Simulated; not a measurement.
Cost and result up the ladder for C₁₀ (10 atoms). Total charge 0; singlet. Geometry: PBE-D4/def2-SVP.

```xyz
10

C     0.031    1.212    1.175
C     0.763   -0.115    1.505
C     1.216    0.805    0.554
C     1.053    0.190   -1.580
C    -1.767   -1.035   -0.262
C     0.016   -0.499   -2.069
C    -1.446   -0.575    0.908
C     1.792    0.807   -0.724
C    -0.682    0.071    1.813
C    -0.977   -0.861   -1.320
```

The program on 4 threads of Arm Neoverse V2 on a shared host. Times are rough, and most runs start from the orbitals of an earlier one. No level here is sound enough to serve as a yardstick. Binding counts from free atoms at the same level (C triplet; other spins of the atoms weren't run), without zero-point energy or a counterpoise term.

LC-ωPBE has ω = 0.4 bohr⁻¹. Correlated methods freeze 10 core orbitals. The rows differ in basis, and correlated rows in double-zeta sets carry the largest basis error. Another isomer (singlet) lies 4.16 eV lower at PBE0-D4/def2-TZVP; other spin states weren't run for this one.

Correlated methods converge slowly with the basis, most of all in double-zeta sets.

```tsv
level	functions	wall time	binding energy per atom (eV)	remarks
BLYP-D4/def2-TZVP	310	4.1 s	5.77	restricted SCF unstable in HF
PBE-D4/def2-TZVP (with forces)	310	4.4 s	6.13	restricted SCF unstable in HF
LC-ωPBE/def2-TZVP	310	5.5 s	5.56	restricted SCF unstable in HF
PBE0-D4/def2-TZVP	310	6 s	5.79	restricted SCF unstable in HF
r2SCAN-D4/def2-TZVP	310	7.5 s	5.73	restricted SCF unstable in HF
CCSD(T)/def2-SVP	140	35 s	5.36	large T1 (0.039), restricted SCF unstable
```
